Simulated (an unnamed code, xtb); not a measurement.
PBE against PBE0 for SiI4, multiplicity 1. Each level is taken at its own relaxed geometries (xtb for GFN2-xTB; the unnamed code for the rest; where no basis is named, def2-TZVP with def2 ECPs; DFT functionals carry a dispersion term only where D3 is named).

The structure compared is the lowest at PBE0 among those that both levels reach and that pass the checks made (modes over 15 cm⁻¹, clear bonding, no singlet with degenerate open orbitals and, where defined, T1 under 0.022 for singlets or 0.03 for open shells and <S²> within 0.1 of the pure value). Its geometry at PBE:

```xyz
5

I      2.1811    -1.0420     0.4228
Si     0.0000     0.0000     0.0000
I     -1.4661    -1.6045    -1.1392
I     -1.0158     0.6651     2.1325
I      0.3008     1.9813    -1.4160
```
Charge 0, spin multiplicity 1.

```
quantity                               GFN2-xTB    PBE  PBE0
-------------------------------------  --------  -----  ----
mean I–Si bond (Å)                        2.472  2.454     …
highest mode (cm⁻¹)                         439    390     …
harmonic zero-point energy (kcal/mol)      2.63   2.44     …
```

Problem. Estimate the withheld PBE0 values from the levels shown.

Solution. 
- mean I–Si bond (Å), PBE0: 2.431
- highest mode (cm⁻¹), PBE0: 412
- harmonic zero-point energy (kcal/mol), PBE0: 2.57

PBE − PBE0: mean I–Si bond (Å) +0.023; highest mode (cm⁻¹) -21; harmonic zero-point energy (kcal/mol) -0.13.

The ab initio and DFT runs are restricted. Only some starts were tried; other isomers or loose complexes may lie lower. Modes are matched by rank, not by symmetry. 

PBE0 is itself an approximate functional, so these are differences between two approximations. Differences are taken before rounding.
Bonds are judged by distance (1.2 times the sum of covalent radii, 1.32 for bridging hydrogen, 1.5 where pieces are held stiffly; atoms across a flat four-ring of two O, N, S or halogen bridges, and doubly bridged s-block atoms, are not joined).
